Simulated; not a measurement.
def2 core potentials replace the inner electrons of Sn.

B3LYP has the VWN-RPA correlation part, as in Gaussian. 

Cartesian coordinates (Å):
```xyz
54

Sn     2.8266     0.1267    -0.2113
Sn     1.0932     2.9037     0.1863
Sn    -2.1605     2.8210    -0.2905
Sn    -3.7253    -0.0414     0.1419
Sn    -2.0204    -2.8275    -0.2492
Sn     1.2350    -2.7304     0.2337
O      2.0501     1.4379     1.3019
O     -0.6981     2.9474     1.2564
O     -2.9585     1.5589     1.2342
O     -2.8846    -1.5870     1.2586
O     -0.5530    -2.8498     1.2988
O      2.1566    -1.2167     1.3297
Sn     1.4700     0.1052     2.8780
Sn    -1.5265     1.7384     2.8340
Sn    -1.4460    -1.6705     2.8610
O     -0.4932     0.0492     2.0442
O      0.3698     1.6874     3.8560
O     -2.3779     0.0204     3.8212
O      0.4627    -1.5347     3.8552
O      1.9633     1.6743    -1.3234
O     -0.3767     2.9319    -1.3628
O     -3.0615     1.2943    -1.3872
O     -2.9922    -1.3603    -1.3678
O     -0.2356    -2.8729    -1.3192
O      2.0108    -1.4723    -1.2903
Sn     0.5251     1.7460    -2.9196
Sn    -2.3903    -0.0262    -2.9497
Sn     0.6018    -1.6613    -2.8919
O     -0.4352     0.0274    -2.1047
O     -1.3685     1.5864    -3.9516
O     -1.2925    -1.6024    -3.9301
O      1.5053     0.0578    -3.8411
H      1.8970     4.4055     0.3281
H     -3.0481     4.2721    -0.4556
H     -5.4300    -0.0815     0.2570
H     -2.8390    -4.3216    -0.3857
H      2.1131    -4.1885     0.3930
H      2.8755     0.1538     3.8638
H     -2.2839     2.9604     3.7719
H     -2.1404    -2.9124     3.8206
H      0.7193     2.3521     4.4801
H     -3.1013     0.0099     4.4767
H      0.7941    -2.0869     4.5889
H      1.2039     2.9900    -3.8887
H     -3.8056    -0.0692    -3.9201
H      1.3453    -2.8824    -3.8424
H     -1.7627     2.2370    -4.5640
H     -1.6603    -2.2904    -4.5176
H      1.9846     0.0625    -4.6917
C      4.9502     0.1080    -0.2502
C      5.6216    -0.6912     0.5951
H      5.4467     0.7766    -0.9730
H      5.1210    -1.3568     1.3184
H      6.7259    -0.7077     0.5948
```
Charge +2, spin multiplicity 1.

Problem. Estimate the HOMO, LUMO, total energy, vertical electron affinity (Delta-SCF) and HOMO–LUMO gap that B3LYP-D3(BJ)/def2-SVP // PBE-D3(BJ)/def2-SVP returns for this input.

Solution. 
```yaml
HOMO: -12.83 eV
LUMO: -7.66 eV
total_energy: -4164.4122 Ha
vertical electron affinity (Delta-SCF): 6.55 eV
HOMO–LUMO gap: 5.17 eV
```
